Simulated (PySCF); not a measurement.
H2ClSi, charge +1, singlet, geometry from GFN2-xTB (a state made from the parent by changing its charge).

The PySCF input:
```python
from pyscf import gto, scf, dft

mol = gto.M(
    atom='''
Si   -0.942696    0.010125   -0.027079
Cl    0.980993   -0.010537    0.028179
H    -1.725989    1.238659   -0.066547
H    -1.753149   -1.201289   -0.033390
''',
    basis='aug-cc-pvdz',
    charge=1,
    spin=0,
    verbose=4,
)

mf = dft.RKS(mol)
mf.xc = 'revpbe'
mf.kernel()
mf.analyze()
```

Estimate the HOMO-LUMO gap that PySCF with REVPBE/aug-cc-pVDZ returns for this input.

4.31 eV

What total energy does REVPBE/aug-cc-pVDZ give?

-1500.891633 Ry

What is the computed nuclear repulsion energy (REVPBE/aug-cc-pVDZ)?

81.8539 Eh

What number of basis functions does REVPBE/aug-cc-pVDZ give?

72

Estimate the HOMO energy that REVPBE/aug-cc-pVDZ returns for this input.

-14.69 eV
